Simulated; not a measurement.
Species: At XVII. Configuration: [Xe] 4f14 5d1.

All-electron calculation, scalar-relativistic Kohn-Sham, PBEsol, spin-unpolarised, spherical densities, point nucleus. Program: a radial shooting solver on a logarithmic mesh with Libxc functionals.

Energy parts (eV):
| part | energy |
|---|---|
| total | -619837.32 |
| kinetic | 708910.51 |
| electron-nucleus | -1531300.08 |
| Hartree | 213245.48 |
| exchange-correlation | -10693.24 |

Orbitals (lengths in bohr, moments of r in powers of bohr):
orbital	occ.	eigenvalue (eV)	<r^2>	<1/r>	<r^4>
1s	2	-96244.44	0.0003249	107.4	2.949e-07
2s	2	-17719.59	0.004906	25.24	0.00004190
2p	6	-15116.78	0.004237	21.86	0.00003569
3s	2	-4568.084	0.03148	9.348	0.001492
3p	6	-3829.843	0.03292	8.375	0.001695
3d	10	-3113.332	0.02728	7.838	0.001300
4s	2	-1318.922	0.1482	4.052	0.03150
4p	6	-1076.558	0.1703	3.624	0.04243
4d	10	-807.3852	0.1879	3.273	0.05471
4f	14	-512.6272	0.1985	2.918	0.07157
5s	2	-487.6082	0.6322	1.835	0.5508
5p	6	-410.8109	0.7656	1.632	0.8129
5d	1	-320.5727	0.9779	1.415	1.351
6s	0	-250.1015	2.066	0.9999	5.684
5f	0	-228.8270	1.402	1.158	2.860
6p	0	-219.4902	2.477	0.9068	8.182
6d	0	-181.6331	3.157	0.8044	13.40

The highest occupied level is 5d at -320.57 eV. Summed over all electrons, <r^2> = 13.38 bohr^2, which gives a Langevin (diamagnetic) susceptibility term of -10.6 x 10^-6 cm^3/mol. For comparison, the ionisation energy in NIST's Atomic Spectra Database is 335 eV (theoretical). In exact Kohn-Sham theory the highest level is minus the ionisation energy, but local and semilocal functionals leave it too shallow, through self-interaction and a potential that decays too fast; potentials with the right tail come closer.

Beside tabulated values, note that spin-unpolarised runs miss the spin-polarisation part of the exchange energy of open shells, and scalar-relativistic runs lack spin-orbit coupling.

The calculation behind this took 0.23 s (wall time) on one thread (processor not recorded).
